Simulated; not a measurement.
Input:

Input:
```yaml
crystal:
  periodic: [false, false, false]
  atoms:
    - {symbol: Hf, position_ang: [0.28608069, 0.20739972, -0.15815526]}
    - {symbol: O, position_ang: [-0.86987354, 1.27221407, -0.92475992]}
    - {symbol: Cl, position_ang: [-0.80228361, -1.47708780, 1.10501517]}
basis:
  gaussian:
    orbitals: def2-TZVP
hamiltonian:
  xc: {name: wB97X-V}
magnetization: {spin_polarized: true, initial_magnetization: 1}
relax: {f_tol: 0.003, max_steps: 100}
```

Question: What final total energy does it print?

Answer: -583.43526 Eh (wB97X-V/def2-TZVP). The basis has 108 functions.

The spin state was set by rule; other spins were not relaxed.
